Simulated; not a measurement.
Born–Oppenheimer molecular dynamics of C$_{3}$H$_{5}$Si (9 atoms, charge 1, multiplicity 1). It starts at the highest image of a converged band. Of that band: Neighbouring images differ by up to 2.0 eV, so the band resolves the path poorly. A vibrational analysis at the climbing image gives one clearly imaginary mode, 888i cm⁻¹: a first-order saddle point.

These are results of an electronic-structure code, UKS PBE-D4/def2-SVP, not measurements.

```
ensemble                      : NVE (velocity Verlet)
time step                     : 0.5 fs
steps asked                   : 200
starting velocities drawn for : 100 K
seed                          : 12672
```

First frame:

```xyz
9
Properties=species:S:1:pos:R:3
C 0.570 1.930 -2.185
C 0.490 1.150 -1.155
Si 0.638 0.199 0.360
C -0.599 -1.042 0.885
H -0.447 1.156 -2.121
H 1.865 0.528 1.139
H -1.426 -1.160 0.159
H -0.085 -2.018 1.039
H -1.006 -0.744 1.878
```

(1) How far do the bonds stretch over the last three quarters of this one trajectory? (Pairs bonded in most of those frames.)

## Answers

(1) 
```tsv
bond	mean (Å)	spread (Å)	shortest	longest
C1–C2	1.272	0.022	1.23	1.32
C1–H5	1.176	0.034	1.10	1.26
C2–Si3	1.787	0.041	1.69	1.87
Si3–C4	1.828	0.017	1.80	1.86
Si3–H6	1.493	0.019	1.46	1.52
C4–H7	1.109	0.006	1.10	1.12
C4–H8	1.113	0.012	1.09	1.13
C4–H9	1.117	0.010	1.10	1.13
```

Mean temperature of the second half: 1377 K. The conserved energy stayed within 0.23 meV per atom of its start (net change 0.066 meV per atom), so the integration is sound. The kinetic energy rose, since the run started high on the potential surface and went downhill. A run of 0.1 ps of so small a system gives no equilibrium averages. The orbitals were unrestricted but ended closed-shell.

Time of the run: 3.1 min on 2 threads of Intel(R) Xeon(R) 6975P-C (Granite Rapids), with other jobs on the host, peak memory 0.16 GiB.
